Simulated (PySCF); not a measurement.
A survey of 33S NMR shifts

PySCF 2.14.0 with density-fitted response routines calculation with shielding tensors at PBE0/pcSseg-1 (GIAO) and structure optimised with GFN2-xTB; non-relativistic, rapidly exchanging positions averaged, no solvent, a single conformation.

Shieldings were converted by a linear fit to measured shifts: 33S: δ = 158.28 − 0.937σ (rms 33.3 ppm, 20 shifts vs sulfate, solution or neat liquid). A few per cent of atoms miss by over 2 rms, more outside the fitted compound classes.

Problem. Give the 33S shifts of `FC(F)(F)c1snnc1C1CC1`, `CC(=S)S[Si@@H](Cl)C(C)C`, `C#Cc1ccc(S(C)(=O)=O)s1`.

Solution. 
```csv
compound,environment,δ (ppm)
FC(F)(F)c1snnc1C1CC1,aromatic ring sulfur,200
[CH3:1][C:2](=[S:3])[S:4][Si@@H:5]([Cl:6])[CH:7]([CH3:8])[CH3:9],S3: thione sulfur,479
[CH3:1][C:2](=[S:3])[S:4][Si@@H:5]([Cl:6])[CH:7]([CH3:8])[CH3:9],"S4: sulfur bonded to C, Si",-62
[CH:1]#[C:2][c:3]1[cH:4][cH:5][c:6]([S:7]([CH3:8])(=[O:9])=[O:10])[s:11]1,S7: sulfone sulfur,-51
[CH:1]#[C:2][c:3]1[cH:4][cH:5][c:6]([S:7]([CH3:8])(=[O:9])=[O:10])[s:11]1,S11: aromatic ring sulfur,-56
```

Problem. Order these by 33S shift, lowest first.
A. CS[SiH2]C[SiH2][C@@H](C)F
B. CNP1CCSCC1
C. C#Cc1nnsc1C#N

Solution. A (-502 ppm, sulfur bonded to C, Si), B (-290 ppm, sulfide sulfur), C (231 ppm, aromatic ring sulfur).

Timing: 6 timed runs behind this (PBE0/pcSseg-1 NMR shielding; inputs of 10 to 21 atoms) needed 33 s to 3 min of wall time each (median 83 s), on one thread of various Arm Neoverse and Intel Xeon processors (where recorded). Some hosts were shared with other jobs.
